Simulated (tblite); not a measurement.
Compound: C₄H₁₁BO₂Si.
Bonds: C1–O2, O2–Si3, Si3–O4, O4–B5, B5–C6, C6–C7, C7–C8, C6–C8. Hydrogens: H9, H10, H11 on C1; H12, H13 on Si3; H14 on B5; H15 on C6; H16, H17 on C7; H18, H19 on C8.

Computed with GFN2-xTB (tblite), gas phase: L-BFGS steps from a force-field or distance-geometry start until the largest atomic force falls under 0.01 eV/Å.

Step 18: E = -690.7020 eV
```
atom  x, y, z in Å  |  force x, y, z in eV/Å
C1      3.8474    0.4807    0.0532    0.075  -0.032  -0.103
O2      2.7622   -0.3666   -0.1827   -0.080   0.170  -0.024
Si3     1.3478   -0.6674    0.5416    0.094  -0.019   0.207
O4      0.1234   -0.7802   -0.4949    0.031  -0.123  -0.118
B5     -1.1019   -0.9052   -0.9704   -0.115   0.227  -0.149
C6     -2.2355    0.1461   -0.6337   -0.204  -0.196   0.218
C7     -2.1231    1.0800    0.5362   -0.017   0.004   0.107
C8     -2.9142   -0.1830    0.6842    0.030   0.224   0.357
H9      3.7773    1.0273    0.9956   -0.232  -0.033   0.013
H10     3.9327    1.1962   -0.7672   -0.059   0.070  -0.019
H11     4.7775   -0.0964    0.0853   -0.147  -0.167  -0.033
H12     1.0279    0.3907    1.5301    0.129  -0.227  -0.115
H13     1.4963   -2.0370    1.0443   -0.041   0.112   0.146
H14    -1.4305   -1.8571   -1.6112    0.310   0.184   0.047
H15    -2.9240    0.4491   -1.4156    0.087  -0.035  -0.037
H16    -1.1742    1.1843    1.0404   -0.024  -0.103  -0.049
H17    -2.7047    1.9938    0.5352    0.111   0.004  -0.144
H18    -2.5114   -0.9989    1.2755   -0.024   0.163  -0.080
H19    -3.9830   -0.0472    0.8073    0.077  -0.223  -0.224
```

Step 19: E = -690.7240 eV
```
atom  x, y, z in Å  |  force x, y, z in eV/Å
C1      3.8428    0.4810    0.0542    0.049  -0.057  -0.049
O2      2.7688   -0.3769   -0.1821   -0.181   0.112  -0.052
Si3     1.3478   -0.6674    0.5322    0.112   0.004   0.233
O4      0.1346   -0.7670   -0.5158   -0.047  -0.081  -0.099
B5     -1.1001   -0.8985   -0.9702    0.036   0.295  -0.034
C6     -2.2389    0.1416   -0.6260   -0.113  -0.078   0.180
C7     -2.1231    1.0817    0.5425    0.010   0.028   0.033
C8     -2.9116   -0.1771    0.6969   -0.020   0.097   0.162
H9      3.7579    1.0232    0.9992   -0.165  -0.030  -0.040
H10     3.9245    1.1930   -0.7680   -0.055   0.117  -0.024
H11     4.7708   -0.0961    0.0847   -0.061  -0.139   0.008
H12     1.0325    0.3917    1.5208    0.124  -0.218  -0.110
H13     1.4766   -2.0356    1.0431   -0.025   0.107   0.134
H14    -1.4100   -1.8551   -1.5911    0.177   0.014  -0.109
H15    -2.9197    0.4489   -1.4163    0.087  -0.069   0.059
H16    -1.1720    1.1789    1.0453   -0.052  -0.060  -0.060
H17    -2.7021    1.9975    0.5291    0.136  -0.011  -0.101
H18    -2.5068   -0.9970    1.2775   -0.016   0.140  -0.005
H19    -3.9818   -0.0575    0.7971    0.002  -0.172  -0.126
```

Step 20: E = -690.7425 eV
```
atom  x, y, z in Å  |  force x, y, z in eV/Å
C1      3.8419    0.4833    0.0531   -0.041  -0.038  -0.030
O2      2.7682   -0.3745   -0.1854   -0.205   0.100  -0.097
Si3     1.3516   -0.6684    0.5332   -0.059  -0.037   0.076
O4      0.1381   -0.7731   -0.5229    0.038   0.008   0.069
B5     -1.1033   -0.8895   -0.9681    0.190   0.170  -0.040
C6     -2.2470    0.1362   -0.6173    0.005   0.066   0.118
C7     -2.1241    1.0848    0.5472   -0.006  -0.011  -0.060
C8     -2.9113   -0.1690    0.7115   -0.082   0.006  -0.061
H9      3.7448    1.0211    1.0022   -0.078  -0.049  -0.128
H10     3.9285    1.1946   -0.7709   -0.079   0.112   0.027
H11     4.7627   -0.1009    0.0781    0.025  -0.128   0.067
H12     1.0388    0.3829    1.5230    0.101  -0.146  -0.066
H13     1.4730   -2.0314    1.0553   -0.013   0.083   0.116
H14    -1.3956   -1.8446   -1.5950    0.090  -0.026  -0.165
H15    -2.9219    0.4462   -1.4146    0.091  -0.099   0.143
H16    -1.1711    1.1699    1.0454   -0.025   0.007  -0.037
H17    -2.6971    2.0024    0.5166    0.133   0.016  -0.038
H18    -2.5037   -0.9935    1.2767    0.005   0.083   0.118
H19    -3.9822   -0.0671    0.7852   -0.090  -0.117  -0.010
```

Step 21: E = -690.7539 eV
```
atom  x, y, z in Å  |  force x, y, z in eV/Å
C1      3.8414    0.4845    0.0509   -0.074  -0.036  -0.045
O2      2.7618   -0.3660   -0.1899   -0.169   0.101  -0.147
Si3     1.3528   -0.6700    0.5366   -0.068  -0.053   0.021
O4      0.1387   -0.7850   -0.5177   -0.042   0.063   0.064
B5     -1.1048   -0.8828   -0.9673    0.283   0.029  -0.065
C6     -2.2520    0.1340   -0.6112    0.110   0.077   0.027
C7     -2.1258    1.0862    0.5480    0.006  -0.009  -0.059
C8     -2.9134   -0.1644    0.7180   -0.092  -0.056  -0.113
H9      3.7398    1.0195    1.0014   -0.033  -0.046  -0.139
H10     3.9348    1.1979   -0.7723   -0.098   0.086   0.059
H11     4.7581   -0.1064    0.0731    0.020  -0.114   0.093
H12     1.0443    0.3714    1.5281    0.066  -0.049   0.002
H13     1.4778   -2.0253    1.0687   -0.004   0.013   0.119
H14    -1.3887   -1.8333   -1.6085    0.068   0.012  -0.155
H15    -2.9252    0.4419   -1.4094    0.066  -0.090   0.125
H16    -1.1719    1.1637    1.0430    0.006   0.041  -0.011
H17    -2.6911    2.0060    0.5064    0.097   0.060  -0.002
H18    -2.5027   -0.9895    1.2768    0.011   0.054   0.183
H19    -3.9839   -0.0731    0.7785   -0.153  -0.083   0.042
```

**Question.** Estimate the geometry and energy of step 22. (The exact step hangs on the optimiser's Hessian estimate; all steps are aligned on step 21, rigid shifts and turns removed.)

**Answer.** E = -690.7697 eV, largest force 0.334 eV/Å
```
atom  x, y, z in Å  |  force x, y, z in eV/Å
C1      3.8413    0.4862    0.0453   -0.079  -0.048  -0.055
O2      2.7469   -0.3447   -0.2010   -0.150   0.090  -0.197
Si3     1.3543   -0.6739    0.5469   -0.041  -0.074  -0.111
O4      0.1340   -0.8104   -0.4994   -0.039   0.129   0.081
B5     -1.1047   -0.8756   -0.9680    0.263  -0.159  -0.130
C6     -2.2572    0.1318   -0.6044    0.226   0.010  -0.075
C7     -2.1287    1.0881    0.5467   -0.004  -0.014  -0.029
C8     -2.9192   -0.1592    0.7242   -0.050  -0.092  -0.139
H9      3.7383    1.0177    0.9969    0.014  -0.041  -0.119
H10     3.9478    1.2056   -0.7733   -0.115   0.033   0.083
H11     4.7523   -0.1181    0.0656   -0.058  -0.073   0.105
H12     1.0528    0.3511    1.5422    0.007   0.106   0.112
H13     1.4945   -2.0158    1.0950    0.007  -0.092   0.118
H14    -1.3831   -1.8120   -1.6420    0.083   0.108  -0.096
H15    -2.9323    0.4336   -1.3995    0.028  -0.058   0.045
H16    -1.1735    1.1555    1.0371    0.051   0.075   0.038
H17    -2.6808    2.0125    0.4906    0.043   0.107   0.040
H18    -2.5027   -0.9824    1.2789    0.000   0.032   0.243
H19    -3.9899   -0.0808    0.7713   -0.186  -0.042   0.085
```

The energy changes by -0.0158 eV. The first-order estimate −F·Δx gives -0.0218 eV and the mean of the old and new forces, exact on a quadratic surface, -0.0157 eV. The step makes an angle of 67° with the force vector and moves no atom by more than 0.040 Å.

What follows is the cost of the whole relaxation. The run took 1.6 s wall on an Arm Neoverse N1 with one thread, shared host with 64 logical CPUs at a one-minute load of 61.
